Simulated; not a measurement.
Reaction (ligand exchange at a B–S bond): `CBSCF` + `NC=[Se]` → `CBNC=[Se]` + `FCS`

Computed with an electronic-structure code on PBE0-D4/def2-TZVP structures; ΔE is electronic, products minus reactants. CBS: MP2 limit from def2 TZ/QZ plus the TZ coupled-cluster correction, frozen cores. Functionals use def2-TZVPP. B3LYP here is the variant with VWN-RPA as its local correlation; programs differ in this. For Se outer-core shells are correlated without core-valence functions, which leaves a few kJ/mol of doubt a bond. Scalar relativity is left out up to krypton. Each species was taken in one conformer, which may not be the lowest.

```
             level  ΔE (kJ/mol)  difference from CCSD(T)/CBS
            PBE-D4        -12.2                         10.7
         r2SCAN-D4        -13.1                          9.8
           PBE0-D4        -14.5                          8.4
          B3LYP-D4        -20.8                          2.1
            B2PLYP        -21.3                          1.6
               PBE        -11.8                         11.1
            r2SCAN        -12.8                         10.1
             B3LYP        -20.4                          2.5
    MP2/def2-TZVPP        -21.8                          1.1
SCS-MP2/def2-TZVPP        -24.5                         -1.6
   CCSD/def2-TZVPP        -25.9                         -3.0
     HF/def2-QZVPP        -26.3                         -3.4
    MP2/def2-QZVPP        -20.9                          2.0
SCS-MP2/def2-QZVPP        -23.7                         -0.8
      HF/CBS(def2)        -26.4                         -3.5
    CCSD/CBS(def2)        -24.0                         -1.1
       CCSD(T)/CBS        -22.9                            0
```

Largest T1 diagnostic among the species: 0.017.

CCSD(T)/CBS has its own doubt, a few kJ/mol and more with outer-core shells, so smaller differences from it don't rank the levels.

Wall-clock times of runs on species here (6 to 11 atoms): PBE-D4/def2-TZVPP single point (4 runs), 1.4 to 2.6 s each; PBE0-D4/def2-TZVPP single point (4 runs), 1.4 to 3 s each; r2SCAN-D4/def2-TZVPP single point (4 runs), 2.8 to 4.9 s each; MP2/def2-QZVPP single point (4 runs), 7 to 31 s each; PBE0-D4/def2-TZVP vibrational analysis (3 runs), 38 s to 7.5 min each; CCSD(T)/def2-TZVPP single point (4 runs), 14 s to 3.7 min each. They ran on 2 to 4 threads of Arm Neoverse V1 or Arm Neoverse V2 (where recorded). Some hosts were shared, and the program was a development build.
